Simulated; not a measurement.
`CC(N)=O` + `O[Si](F)(Cl)Cl` → `CC(=O)O[Si](F)(Cl)Cl` + NH₃ at 298.15 K and 1 bar (substitution at a C–N bond).

Calculated with an electronic-structure code (gas phase, PBE0-D4/def2-TZVP geometries, no zero-point term in ΔE). CCSD(T)/CBS adds triple-zeta CCSD(T) − MP2 to the extrapolated MP2 energy (def2 sets, frozen cores). This one scheme is used for every species. One conformer a species, not always the lowest.

```tsv
species	CCSD(T)/CBS energy (Eh)	H − E (kJ/mol)	S (J/(mol·K))
`CC(N)=O`	-209.00436	209.6	305.8
`O[Si](F)(Cl)Cl`	-1384.43664	74.5	340.5
`CC(=O)O[Si](F)(Cl)Cl`	-1536.92493	183.2	418.4
NH₃	-56.50880	100.5	192.4
```

H − E and S are ideal-gas, rigid-rotor, harmonic terms from PBE0-D4/def2-TZVP, for one conformer and one mirror image of each species. 1 Eh = 2625.50 kJ/mol, R = 8.31446 J/(mol·K).

By hand: ΔE, ΔH, ΔS and ΔG.

ΔE = (-1536.92493) + (-56.50880) − (-209.00436) − (-1384.43664) = 0.00727 Eh = 19.1 kJ/mol. Δ(H − E) = 183.2 + 100.5 − 209.6 − 74.5 = -0.4, so ΔH = 18.7 kJ/mol. ΔS = 418.4 + 192.4 − 305.8 − 340.5 = -35.5 J/(mol·K). ΔG = 18.7 − 298.15 × (-35.5)/1000 = 29.3 kJ/mol.

By hand: the equilibrium constant, and the temperature at which ΔG would vanish if ΔH and ΔS stayed fixed.

log₁₀ K = −ΔG/(RT ln 10) = -5.1. ΔH and −TΔS have one sign here, so there is no such temperature.

TΔS isn't small against ΔH here. A doubt of 5 kJ/mol in ΔE shifts log₁₀ K by 0.9 here. Other conformers and mirror images would add mixing entropy, several J/(mol·K) or more a flexible species. Modes under 60 cm⁻¹, often nearly free rotors, make the harmonic entropy too high. These are equilibria of isolated gas molecules and say nothing of rates. Largest T1 diagnostic: 0.014 (customary marks: 0.02 for closed shells, 0.045 for open ones).

Wall times of runs on species here (4 to 11 atoms): PBE0-D4/def2-TZVP relaxation (4 runs), 2.4 to 54 s each on 2 to 4 threads, plus one NVIDIA H100 GPU for one of the runs; PBE0-D4/def2-TZVP vibrational analysis (4 runs), 7.5 s to 2.8 min each on 2 to 4 threads, plus one NVIDIA H100 GPU for one of the runs. They ran on AMD EPYC 7R13 or Arm Neoverse V1 (where recorded). Some hosts and some GPUs were shared, and the program was a development build.
